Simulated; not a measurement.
All-electron atom: Fe2+ in [Ar] 3d6 (the NIST ground configuration). Method: scalar-relativistic Kohn-Sham, r2SCAN, spin-polarised, spherical densities, finite nucleus; open shells are filled with parallel spins first; meta-GGA in the generalised Kohn-Sham scheme; Fermi nuclear charge, rms radius 3.7377 fm; computed with a radial shooting solver on a logarithmic mesh with Libxc functionals.

Normalised radial functions P(r) = r R(r), r in bohr:

```
   r/bohr * 2p down, o 3d down (the largest magnitude, 2.01, reaches the edge; | marks zero, & curves that meet)
 0.002506 &
  0.00329 &
 0.004283 &
 0.005578 &
 0.007321 o*
 0.009533 o*
  0.01241 o *
  0.01616 o  *
  0.02122 o    *
  0.02763 o       *
  0.03597 o           *
  0.04722 o                 *
  0.06148 |o                        *
  0.08006 |o                                 *
   0.1051 | o                                         *
   0.1368 |   o                                               *
   0.1782 |     o                                                *
    0.232 |         o                                         *
   0.3045 |             o                          *
   0.3965 |                  o       *
   0.5163 |             *        o
   0.6777 |    *                   o
   0.8825 |*                      o
    1.149 *                    o
    1.508 *               o
    1.964 *          o
    2.557 *      o
     3.33 *  o
    4.371 *o
    5.692 &
    7.411 &
```

2p down: eigenvalue -721.15 eV, 0 radial nodes, <r> = 0.235 bohr, 90 % of the charge inside 0.385 bohr. 3d down: eigenvalue -22.289 eV, 0 radial nodes, <r> = 1.12 bohr, 90 % of the charge inside 1.96 bohr.

Time and hardware: the run behind this took 0.14 s on one thread (processor not recorded).
